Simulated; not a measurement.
```yaml
crystal:
  periodic: [false, false, false]
  atoms:
    - {symbol: C, position_ang: [1.570555, 2.253961, 0.557578]}
    - {symbol: C, position_ang: [0.688868, 1.210207, 1.230268]}
    - {symbol: P, position_ang: [-0.064507, 0.041822, 0.054884]}
    - {symbol: C, position_ang: [-1.278590, 0.985490, -0.919676]}
    - {symbol: C, position_ang: [-1.955314, 0.155102, -2.002201]}
    - {symbol: C, position_ang: [-1.005890, -1.163551, 1.042324]}
    - {symbol: C, position_ang: [-0.119555, -2.083221, 1.871732]}
    - {symbol: In, position_ang: [1.699041, -1.098543, -1.440108]}
    - {symbol: F, position_ang: [1.005475, -0.843367, -3.261353]}
    - {symbol: F, position_ang: [1.700412, -2.964677, -0.823241]}
    - {symbol: F, position_ang: [3.352696, -0.110060, -1.051211]}
    - {symbol: H, position_ang: [1.001657, 2.883626, -0.129513]}
    - {symbol: H, position_ang: [2.010052, 2.909120, 1.311808]}
    - {symbol: H, position_ang: [2.384597, 1.780975, 0.003145]}
    - {symbol: H, position_ang: [1.280471, 0.608841, 1.926002]}
    - {symbol: H, position_ang: [-0.120179, 1.670732, 1.807995]}
    - {symbol: H, position_ang: [-0.731720, 1.818406, -1.370065]}
    - {symbol: H, position_ang: [-2.005173, 1.415533, -0.221422]}
    - {symbol: H, position_ang: [-1.220825, -0.248589, -2.703139]}
    - {symbol: H, position_ang: [-2.525589, -0.674768, -1.579893]}
    - {symbol: H, position_ang: [-2.653720, 0.777733, -2.564176]}
    - {symbol: H, position_ang: [-1.711455, -0.604614, 1.666987]}
    - {symbol: H, position_ang: [-1.596847, -1.748891, 0.332505]}
    - {symbol: H, position_ang: [-0.737164, -2.794187, 2.423399]}
    - {symbol: H, position_ang: [0.562807, -2.650010, 1.233852]}
    - {symbol: H, position_ang: [0.469896, -1.527077, 2.603508]}
basis:
  gaussian: {orbitals: def2-SVPD, fitting: {mean_field: cc-pVTZ-jkfit}, point_charges: [{charge: 1.00, position_ang: [7.625, -0.856, 0.927]}]}
magnetization: {spin_polarized: true, initial_magnetization: 2}
hamiltonian: {xc: {name: HF}}
correlation: {method: mp2}
scf: {lower_state_search: off}
```

```sh
$ dft run in.yaml --threads 11 --pin off --events-out ev --progress --plain --max-ram 174080MiB --backend cuda --devices 0, --max-vram 75GiB
```

Problem. How does the program answer? (Estimate.)

Solution. The calculation gave: The input was rejected before any iteration.
```
Functional definition: HF
Error: <dir> the basis set cc-pVTZ-JKFIT has no functions for In
```
